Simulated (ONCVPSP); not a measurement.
# Es: ONCV pseudisation with PBE, scalar-relativistic reference atom.

Input for ONCVPSP 4.0.1:

```
# ATOM AND REFERENCE CONFIGURATION
# atsym  z   nc   nv     iexc    psfile
  Es 99.00   14    4        4      upf
#
#   n    l    f
    1    0    2.00
    2    0    2.00
    2    1    6.00
    3    0    2.00
    3    1    6.00
    3    2   10.00
    4    0    2.00
    4    1    6.00
    4    2   10.00
    4    3   14.00
    5    0    2.00
    5    1    6.00
    5    2   10.00
    6    0    2.00
    5    3   11.00
    6    1    6.00
    6    2    1.00
    7    0    1.00
#
# PSEUDOPOTENTIAL AND OPTIMIZATION
# lmax
    3
#
#   l,   rc,      ep,       ncon, nbas, qcut
    0    2.55    0.00    4    7    2.70
    1    2.70    0.00    4    8    6.40
    2    4.00    0.00    4    9    3.40
    3    1.20    0.00    4    9   13.90
#
# LOCAL POTENTIAL
# lloc, lpopt,  rc(5),   dvloc0
    4    5    1.10    0.00
#
# VANDERBILT-KLEINMAN-BYLANDER PROJECTORs
# l, nproj, debl
    0    2    0.60
    1    2    0.60
    2    2    2.90
    3    2    0.50
#
# MODEL CORE CHARGE
# icmod, fcfact, rcfact
    0    0.00    0.00
#
# LOG DERIVATIVE ANALYSIS
# epsh1, epsh2, depsh
   -2.00    5.00    0.02
#
# OUTPUT GRID
# rlmax, drl
    6.00    0.01
#
# TEST CONFIGURATIONS
# ncnf
    4
# nvcnf
#   n    l    f
    4
    5    3   11.00
    6    1    6.00
    6    2    0.00
    7    0    2.00
#
    4
    5    3   11.00
    6    1    6.00
    6    2    0.00
    7    0    1.00
#
    4
    5    3   11.00
    6    1    6.00
    6    2    0.00
    7    0    0.00
#
    5
    5    3   11.00
    6    1    6.00
    6    2    0.00
    7    0    0.00
    7    1    2.00
#
```

Command:

```bash
oncvpsp.x < Es.dat > Es.out
```

Resulting log (shortened: citation, most of the input echo, consistency checks and plot data are left out):

```
ONCVPSP  (Optimized Norm-Conservinng Vanderbilt PSeudopotential)
scalar-relativistic version 4.0.1

#   n    l    f        energy (Ha)
    1    0    2.00    -5.1219765E+03
    2    0    2.00    -9.8559302E+02
    2    1    6.00    -7.9381778E+02
    3    0    2.00    -2.5450723E+02
    3    1    6.00    -2.0223610E+02
    3    2   10.00    -1.6236400E+02
    4    0    2.00    -6.7507815E+01
    4    1    6.00    -5.0511913E+01
    4    2   10.00    -3.5324433E+01
    4    3   14.00    -1.9866873E+01
    5    0    2.00    -1.5423449E+01
    5    1    6.00    -1.0001198E+01
    5    2   10.00    -4.8323227E+00
    6    0    2.00    -2.1364966E+00
    5    3   11.00    -1.6661226E-01
    6    1    6.00    -9.0181295E-01
    6    2    1.00    -2.8131752E-02
    7    0    1.00    -1.5211305E-01

Reference configufation results
  iterations    39
  all-electron total energy (Ha)   -3.38308998D+04

Begin loop to  construct optimized pseudo wave functions
and semi-local pseudopoentials for all angular momenta

   Wellstate for l =  0  n =  8
     eigenvalue =   0.4479
     asymptotic potential =   0.9479
     half-point radius =  5.9774

Calculating optimized projector #   1

 for l=   0

    Fraction of norm inside rc  0.148933
    Optimizing pswf for qcut=   2.70 a_B^-1,  ecut=   3.64 Ha

optimize: ERROR ps0norm > uunorm, code will stop
```

The run stopped because the continuity conditions at rc already need more norm inside rc than the all-electron wave has, so norm conservation cannot be met.

The run took about 0.52 s on one core of a shared server CPU.
